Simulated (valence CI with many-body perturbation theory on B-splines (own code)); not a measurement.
# Forbidden lines of Mt²⁶⁺

Level of theory: configuration interaction combined with many-body perturbation theory (CI+MBPT): five valence electrons over a frozen Dirac-Fock core [Xe] 4f14 5d10, a basis of 7 s, 7 p, 7 d, 7 f, 4 g, 2 h functions for each j, with the one-electron correlation potential Σ1, the two-electron term Σ2, the three-electron term Σ3, Breit, model QED; selected CI, second order for the rest, scaled by the run's own slope (own B-spline code, finite nucleus).

The last digits are not significant, and no measured levels were compared; by estimate large intervals hold to a few tenths of a per cent, small ones and those within an open d or f shell to about a per cent. Among the levels kept, up to 970 cm⁻¹ of a level comes from second order outside the variational space, and about a tenth of that is noise between levels of different J, which matters for small intervals. The start configuration was taken from a lighter ion of the sequence.

Lines 51 to 100 of 120 in falling wavelength, among levels below 200500 cm⁻¹, chosen from the decays that carry over 1 % of a level's rate. Wavelengths and rates use the calculated energies. Weak lines are less certain than strong ones. Lines between different terms over intervals too small for the method are left out, as are lines whose strength nearly cancels. Where a level lies close to another of its J and parity, the split of strength between their lines is uncertain.

Levels are named by their leading jj configuration (3d3/2^4 stands for four electrons in 3d with j = 3/2), which in mixed levels can hold well under half, so a name can repeat and another be missing. Letters in brackets count levels of one name in rising energy.

| λ vac (nm) | Upper | Lower | Type | A (s⁻¹) | Branch % |
| --- | --- | --- | --- | --- | --- |
| 242.8 | (5f5/2^3 5f7/2 6s) J=5/2 [b] | (5f5/2^4 6s) J=5/2 | M1 | 3.49e+02 | 17.5 |
| 240.7 | (5f5/2^2 5f7/2^2 6s) J=13/2 [a] | (5f5/2^3 5f7/2 6s) J=13/2 [a] | M1 | 4.29e+02 | 4.6 |
| 240.3 | (5f5/2^2 5f7/2 6s^2) J=7/2 [c] | (5f5/2^2 5f7/2 6s^2) J=5/2 [b] | M1 | 6.66e+02 | 5.9 |
| 240.3 | (5f5/2^3 5f7/2 6s) J=9/2 [d] | (5f5/2^3 5f7/2 6s) J=9/2 [a] | M1 | 9.57e+01 | 1.6 |
| 238.2 | (5f5/2^4 5f7/2) J=5/2 [a] | (5f5/2^5) J=5/2 | M1 | 1.85e+03 | 15.4 |
| 237.1 | (5f5/2 5f7/2^2 6s^2) J=7/2 [a] | (5f5/2^2 5f7/2 6s^2) J=7/2 [b] | M1 | 1.83e+02 | 1.5 |
| 235.6 | (5f5/2^2 5f7/2^2 6s) J=11/2 [b] | (5f5/2^3 5f7/2 6s) J=9/2 [b] | M1 | 3.17e+02 | 1.9 |
| 235.2 | (5f5/2^2 5f7/2 6s^2) J=7/2 [b] | (5f5/2^3 6s^2) J=5/2 | M1 | 2.08e+03 | 45.1 |
| 231.3 | (5f5/2^2 5f7/2 6s^2) J=11/2 [b] | (5f5/2^2 5f7/2 6s^2) J=11/2 [a] | M1 | 4.42e+01 | 1.5 |
| 223.6 | (5f5/2^4 5f7/2) J=3/2 [a] | (5f5/2^5) J=5/2 | M1 | 1.05e+03 | 2.2 |
| 222.7 | (5f5/2^2 5f7/2^2 6s) J=17/2 [a] | (5f5/2^3 5f7/2 6s) J=15/2 [a] | M1 | 1.93e+02 | 5.5 |
| 220.8 | (5f5/2^2 5f7/2 6s^2) J=5/2 [a] | (5f5/2^3 6s^2) J=3/2 | M1 | 1.54e+03 | 38.5 |
| 219.6 | (5f5/2^3 5f7/2 6s) J=5/2 [b] | (5f5/2^4 6s) J=3/2 | M1 | 8.38e+02 | 42.1 |
| 217.8 | (5f5/2^2 5f7/2 6s^2) J=3/2 [a] | (5f5/2^3 6s^2) J=3/2 | M1 | 1.52e+03 | 75.7 |
| 214.0 | (5f5/2^2 5f7/2^2 6s) J=15/2 [a] | (5f5/2^3 5f7/2 6s) J=13/2 [a] | M1 | 1.20e+03 | 28.5 |
| 209.4 | (5f5/2^2 5f7/2 6s^2) J=11/2 [a] | (5f5/2^3 6s^2) J=9/2 | M1 | 3.39e+03 | 99.9 |
| 208.9 | (5f5/2 5f7/2^2 6s^2) J=9/2 [a] | (5f5/2^2 5f7/2 6s^2) J=7/2 [a] | M1 | 1.12e+03 | 8.0 |
| 208.5 | (5f5/2^5) J=5/2 | (5f5/2^3 6s^2) J=3/2 | M1 | 7.51e+01 | 1.1 |
| 204.4 | (5f5/2^2 5f7/2^2 6s) J=9/2 [a] | (5f5/2^3 5f7/2 6s) J=9/2 [b] | M1 | 1.81e+03 | 10.3 |
| 204.3 | (5f5/2^3 5f7/2 6s) J=9/2 [a] | (5f5/2^4 6s) J=7/2 | M1 | 2.28e+03 | 34.0 |
| 200.6 | (5f5/2^3 5f7/2 6s) J=7/2 [c] | (5f5/2^4 6s) J=5/2 | M1 | 1.97e+02 | 4.0 |
| 200.1 | (5f5/2^3 5f7/2 6s) J=1/2 [b] | (5f5/2^4 6s) J=1/2 | M1 | 1.71e+03 | 3.6 |
| 199.4 | (5f5/2^2 5f7/2 6s^2) J=7/2 [c] | (5f5/2^2 5f7/2 6s^2) J=7/2 [b] | M1 | 2.58e+02 | 2.3 |
| 197.4 | (5f5/2 5f7/2^2 6s^2) J=7/2 [a] | (5f5/2^5) J=5/2 | M1 | 2.36e+02 | 2.0 |
| 197.4 | (5f5/2 5f7/2^2 6s^2) J=7/2 [a] | (5f5/2^2 5f7/2 6s^2) J=7/2 [a] | M1 | 8.55e+02 | 7.1 |
| 196.7 | (5f5/2^3 5f7/2 6s) J=3/2 [b] | (5f5/2^4 6s) J=5/2 | M1 | 1.34e+03 | 6.0 |
| 195.9 | (5f5/2^2 5f7/2 6s^2) J=5/2 [b] | (5f5/2^3 6s^2) J=5/2 | M1 | 1.26e+03 | 16.8 |
| 194.6 | (5f5/2^2 5f7/2 6s^2) J=3/2 [b] | (5f5/2^3 6s^2) J=5/2 | M1 | 7.30e+02 | 2.5 |
| 187.6 | (5f5/2 5f7/2^2 6s^2) J=7/2 [a] | (5f5/2^2 5f7/2 6s^2) J=5/2 [a] | M1 | 2.67e+03 | 22.1 |
| 187.2 | (5f5/2 5f7/2^2 6s^2) J=15/2 | (5f5/2^2 5f7/2 6s^2) J=13/2 | M1 | 1.48e+03 | 22.4 |
| 184.1 | (5f5/2^3 5f7/2 6s) J=9/2 [b] | (5f5/2^4 6s) J=9/2 | M1 | 1.80e+03 | 64.3 |
| 182.2 | (5f5/2^2 5f7/2^2 6s) J=7/2 [a] | (5f5/2^3 5f7/2 6s) J=5/2 [a] | M1 | 1.37e+03 | 3.1 |
| 180.8 | (5f5/2^3 5f7/2 6s) J=5/2 [d] | (5f5/2^4 6s) J=5/2 | M1 | 1.15e+03 | 2.1 |
| 180.4 | (5f5/2 5f7/2^2 6s^2) J=11/2 [a] | (5f5/2^2 5f7/2 6s^2) J=13/2 | M1 | 2.33e+02 | 1.7 |
| 176.5 | (5f5/2^2 5f7/2^2 6s) J=13/2 [a] | (5f5/2^3 5f7/2 6s) J=11/2 [a] | M1 | 3.97e+03 | 42.7 |
| 175.7 | (5f5/2 5f7/2^2 6s^2) J=3/2 [a] | (5f5/2^2 5f7/2 6s^2) J=3/2 [a] | M1 | 3.62e+03 | 20.1 |
| 174.5 | (5f5/2^3 5f7/2 6s) J=7/2 [a] | (5f5/2^4 6s) J=7/2 | M1 | 2.04e+03 | 87.9 |
| 173.8 | (5f5/2 5f7/2^2 6s^2) J=3/2 [a] | (5f5/2^2 5f7/2 6s^2) J=5/2 [a] | M1 | 5.05e+02 | 2.8 |
| 173.5 | (5f5/2^2 5f7/2^2 6s) J=11/2 [a] | (5f5/2^3 5f7/2 6s) J=9/2 [a] | M1 | 3.57e+03 | 18.5 |
| 173.0 | (5f5/2^3 5f7/2 6s) J=11/2 [b] | (5f5/2^4 6s) J=9/2 | M1 | 6.65e+02 | 26.3 |
| 172.7 | (5f5/2 5f7/2^2 6s^2) J=9/2 [a] | (5f5/2^2 5f7/2 6s^2) J=9/2 [a] | M1 | 3.04e+03 | 21.8 |
| 167.6 | (5f5/2^3 5f7/2 6s) J=5/2 [d] | (5f5/2^4 6s) J=3/2 | M1 | 1.93e+03 | 3.5 |
| 166.4 | (5f5/2 5f7/2^2 6s^2) J=13/2 [a] | (5f5/2^2 5f7/2 6s^2) J=11/2 [a] | M1 | 5.18e+03 | 82.9 |
| 166.3 | (5f5/2^2 5f7/2^2 6s) J=7/2 [a] | (5f5/2^3 5f7/2 6s) J=7/2 [a] | M1 | 2.71e+03 | 6.1 |
| 165.3 | (5f5/2^2 5f7/2^2 6s) J=11/2 [b] | (5f5/2^3 5f7/2 6s) J=9/2 [a] | M1 | 1.08e+03 | 6.4 |
| 162.0 | (5f5/2^2 5f7/2 6s^2) J=9/2 [a] | (5f5/2^3 6s^2) J=9/2 | M1 | 2.21e+03 | 46.4 |
| 159.9 | (5f5/2^3 5f7/2 6s) J=5/2 [a] | (5f5/2^4 6s) J=7/2 | M1 | 5.36e+02 | 9.1 |
| 158.8 | (5f5/2^3 5f7/2 6s) J=3/2 [c] | (5f5/2^4 6s) J=3/2 | M1 | 1.01e+03 | 5.9 |
| 158.7 | (5f5/2 5f7/2^2 6s^2) J=11/2 [a] | (5f5/2^2 5f7/2 6s^2) J=9/2 [a] | M1 | 1.83e+03 | 13.2 |
| 156.5 | (5f5/2^2 5f7/2^2 6s) J=11/2 [b] | (5f5/2^3 5f7/2 6s) J=11/2 [a] | M1 | 1.72e+02 | 1.0 |

The run behind this needed 25 min (wall time) on one thread of Intel Xeon at 2.3 GHz. The host was shared with other jobs, which can slow a run.
